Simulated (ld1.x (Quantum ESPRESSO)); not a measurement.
## Before and after: TM potential for berkelium (Bk)

Bk (Z = 97), norm-conserving Troullier–Martins (Kleinman–Bylander form), made with ld1.x (Quantum ESPRESSO) 7.5 (PBEsol, scalar-relativistic). Core [Rn], reference 5f9 6d0 7s1.5 7p0 (charge +0.5). Waves: 7p (bound, empty): rc 3.35 bohr; 6d (bound, empty): rc 4.20 bohr; 5f (bound): rc 1.00 bohr; 7s (bound): rc 2.55 bohr. Local part: the s channel. Core correction: none.

Change: local potential all-electron potential smoothed inside 1.85 bohr (lloc = -1).

Cutoffs: the cutoffs (Ry, on a coarse ladder) from which the occupation-weighted sum of valence levels, in a spherical-Bessel basis at the reference potential, stays within 10 and 1 mRy of its value at 400 Ry; they do not see the model core or the augmentation charge, which bear on the density cutoff. Errors are all-electron minus pseudo energies relative to the spin-unpolarised reference configuration.

Q: What does the change do?

A: The potential gets neither clearly harder nor softer (200 Ry and 230 Ry → 200 Ry and 230 Ry); a bound ghost appears in p, s, which as a rule spoils a file; of the 7 tests that both files solve, the error grows in 0 and shrinks in 2 by more than 15 % and 0.3 meV (median size 83.4 → 84.8 meV). In the separable form a ghost depends on how the local part lies against the semilocal potential of the channel, so the choice of the local part can create or remove one.

| quantity | base | changed |
| --- | --- | --- |
| cutoff, loose | 200 Ry | 200 Ry |
| cutoff, tight | 230 Ry | 230 Ry |
| loose cutoff by channel (10 mRy a level) | f 160 Ry, s 8 Ry | s 10 Ry, f 160 Ry |
| bound ghosts | none | s, p |
| error for 5f9 6d0 7s2 7p0, meV [ΔE -2.61 eV] | +4.5 | +4.5 |
| error for 5f9 6d0 7s1 7p0, meV [ΔE 3.93 eV] | +3.9 | +4.0 |
| error for 5f9 6d0 7s0 7p0, meV [ΔE 16.03 eV] | +179 | +182 |
| error for 5f9 6d0 7s1 7p1, meV [ΔE 0.61 eV] | +7.6 | +7.7 |
| error for 5f8 6d1 7s1 7p0, meV [ΔE 8.88 eV] | -599 | -311 |
| error for 5f9 6d0 7s0 7p1, meV [ΔE 8.15 eV] | +83 | +85 |
| error for 5f7 6d0 7s0 7p0, meV [ΔE 80.30 eV] | -4614 | -2583 |
| s: phases at 4.57 bohr within 0.05 rad from the reference energy up to (Ry; the scan ends near 5) | 0.4 | 0.4 |
| p: phases at 4.57 bohr within 0.05 rad from the reference energy up to (Ry; the scan ends near 5) | 0.8 | 0.7 |
| d: phases at 4.57 bohr within 0.05 rad from the reference energy up to (Ry; the scan ends near 5) | 0.5 | 0.6 |
| f: phases at 4.57 bohr within 0.05 rad from the reference energy up to (Ry; the scan ends near 5) | n/a | n/a |

Base: These tests converged, but a pseudo level misses the all-electron one widely, so the file describes the atom poorly there or has found another state: 5f7 6d0 7s0 7p0: 5f by 5.1 eV (a node warning on the way). A true bound ghost makes a file unfit for plane-wave use even where its test errors are small: the radial tests pick states by their node count and pass the ghost by.

Run times: of two timed runs behind this, the shorter took 4.6 s of wall time and the longer 7.4 s, on one thread (processor not recorded).
